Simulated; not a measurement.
Values are calculated unless marked as measured or tabulated.
Ac+, configuration [Xe] 4f14 5d10 6p6 7s2 7p2 (not the ground configuration). Level of theory: scalar-relativistic Kohn-Sham, Wu-Cohen GGA, spin-unpolarised, spherical densities, point nucleus (a radial shooting solver on a logarithmic mesh with Libxc functionals).

Normalised radial functions P(r) = r R(r), r in bohr:

```
   r/bohr * 4f, o 7p (the largest magnitude, 1.66, reaches the edge; | marks zero, & curves that meet)
0.0007768                             &
  0.00107                             &
 0.001473                             &
 0.002029                             &
 0.002794                             &
 0.003848                             &
 0.005299                             &
 0.007297                             &
  0.01005                             &
  0.01384                             *o
  0.01906                             *o
  0.02625                             *o
  0.03614                             *o
  0.04977                             |&
  0.06854                             o  *
  0.09515                            o|     *
    0.131                            o|           *
   0.1805                             o                   *
   0.2485                             | o                       *
   0.3422                             | o                        *
   0.4713                            o|                    *
    0.649                          o  |           *
   0.8938                             o   *
    1.231                             |*  o
    1.695                             *   o
    2.334                           o *
    3.215                     o       *
    4.427                    o        *
    6.097                        o    *
    8.396                           o *
    11.56                             &
```

4f: eigenvalue -322.79 eV, 0 radial nodes, <r> = 0.379 bohr, 90 % of the charge inside 0.590 bohr. 7p: eigenvalue -7.932 eV, 5 radial nodes at r = 0.0621, 0.177, 0.408, 0.916, 2.18 bohr, <r> = 4.33 bohr, 90 % of the charge inside 6.13 bohr.

Time and hardware: the calculation behind this took 0.19 s of wall time on one thread (processor not recorded).
